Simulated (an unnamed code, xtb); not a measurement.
# Isomers of C3H9GaO in order of energy

9 gas-phase structures of C3H9GaO, found in a search over its isomers (lower ones may exist). Each was relaxed with GFN2-xTB; where two conformers were screened, the lower at r2SCAN-D4/def2-SVP is listed:

A. `C[O][Ga]([CH3])[CH3]`, a singlet
B. a singlet given by its coordinates
C. a singlet given by its coordinates
D. `C[CH2][Ga]([CH3])[OH]`, a singlet
E. `C[C@@H]1C[O+]1[GaH3-]`, a singlet
F. `C[CH](C)[GaH][OH]`, a singlet
G. `CC[CH2][GaH][OH]`, a singlet
H. `C=C(C)[OH+][GaH3-]`, a singlet
I. `C[CH2][GaH][O]C`, a singlet

C (Å):

```xyz
14

C    -2.5769   -0.2542   -1.3016
C    -1.8454    1.0258   -1.6831
C    -1.6729   -1.4686   -1.5615
Ga    0.0605   -0.9809   -0.6145
O    -0.5941    1.0158   -0.9850
H    -3.5154   -0.3066   -1.8614
H    -2.8107   -0.2019   -0.2342
H    -1.6690    1.0535   -2.7639
H    -2.4174    1.9131   -1.3853
H    -0.0702    1.7929   -1.2101
H     1.4472   -0.8927   -1.3365
H     0.1604   -0.9185    0.9398
H    -1.5404   -1.5928   -2.6449
H    -2.1877   -2.3693   -1.2107
```

Close contacts (Å): C1–C2 1.52, C1–C3 1.54, C2–O5 1.43, C3–Ga4 2.03, Ga4–O5 2.13, C1–H6 1.09, C1–H7 1.09, C2–H8 1.10, C2–H9 1.10, C3–H13 1.10, C3–H14 1.10, Ga4–H11 1.57, Ga4–H12 1.56, O5–H10 0.96.

B (Å):

```yaml
atoms:
  - { symbol: C, position_ang: [-3.0232, 0.2285, -1.4453] }
  - { symbol: C, position_ang: [-1.5589, 0.2295, -1.2396] }
  - { symbol: C, position_ang: [-0.9727, 0.9664, -0.0778] }
  - { symbol: Ga, position_ang: [-1.3331, -1.4471, -3.6233] }
  - { symbol: O, position_ang: [-0.8146, -0.3703, -2.0159] }
  - { symbol: H, position_ang: [-3.3548, -0.8156, -1.4662] }
  - { symbol: H, position_ang: [-3.5726, 0.7966, -0.7023] }
  - { symbol: H, position_ang: [-3.2201, 0.6058, -2.4548] }
  - { symbol: H, position_ang: [-0.2707, 1.7143, -0.4457] }
  - { symbol: H, position_ang: [-1.7305, 1.4453, 0.5330] }
  - { symbol: H, position_ang: [-0.3939, 0.2724, 0.5310] }
  - { symbol: H, position_ang: [0.0320, -1.9232, -4.1328] }
  - { symbol: H, position_ang: [-2.0800, -0.3273, -4.4024] }
  - { symbol: H, position_ang: [-2.2641, -2.4611, -2.8985] }
```

Close contacts (Å): C1–C2 1.48, C2–C3 1.50, C2–O5 1.23, Ga4–O5 2.00, C1–H6 1.10, C1–H7 1.08, C1–H8 1.10, C3–H9 1.09, C3–H10 1.08, C3–H11 1.09, Ga4–H12 1.53, Ga4–H13 1.56, Ga4–H14 1.56.

Question: Make a reasoned guess at their ranking by r2SCAN-D4/def2-SVP single-point energy.

Answer: Calculated order at r2SCAN-D4/def2-SVP: D (0.0), G (9.1), A (9.6), F (11.5), C (20.4), I (20.7), B (22.5), H (39.1), E (50.7) kcal/mol. Less than 1 kcal/mol parts G and A; C and I, so the order within those pairs means little.

Energies above the lowest of each column, in kcal/mol; the last columns are at B3LYP-D3(BJ)/def2-SVP geometries and were run for some of them only (a dash: not run or not comparable):

| structure | GFN2-xTB | HF/STO-3G | r2SCAN-D4/def2-SVP | B3LYP-D3(BJ)/def2-SVP | CCSD(T)/def2-SVP + ΔMP2/def2-TZVPP |
| --- | --- | --- | --- | --- | --- |
| D | 7.4 | 10.1 | 0.0 | 0.0 | 0.0 |
| G | 0.0 | 16.8 | 9.1 | 5.8 | 8.5 |
| A | 15.5 | 7.2 | 9.6 | 7.4 | – |
| F | 3.2 | 20.1 | 11.5 | 8.1 | – |
| C | 23.8 | 0.0 | 20.4 | – | – |
| I | 13.5 | 14.7 | 20.7 | – | – |
| B | 14.2 | 21.8 | 22.5 | – | – |
| H | 27.9 | 40.9 | 39.1 | – | – |
| E | 28.1 | 36.2 | 50.7 | – | – |

CCSD(T)/def2-SVP + ΔMP2/def2-TZVPP puts D lowest of those it was run on; GFN2-xTB picks G, HF/STO-3G picks C. Some further structures that were screened fall inside this span and aren't listed. Flexible structures stand in one conformer each, not always the lowest. D keeps a small imaginary mode. Frequencies (B3LYP-D3(BJ)/def2-SVP) were run for D, G alone. ΔMP2 is the change of the MP2 energy from the smaller to the larger basis.

Over these structures GFN2-xTB departs from r2SCAN-D4/def2-SVP by 7.4 kcal/mol on average once a common shift is removed. The r2SCAN-D4/def2-SVP energy: about 1.4 s on a shared host (unnamed code).

Hardware used for the timed runs behind this: 2 threads of Intel Xeon 6975P-C (Granite Rapids). The machines were shared, and the unnamed code was a development build.
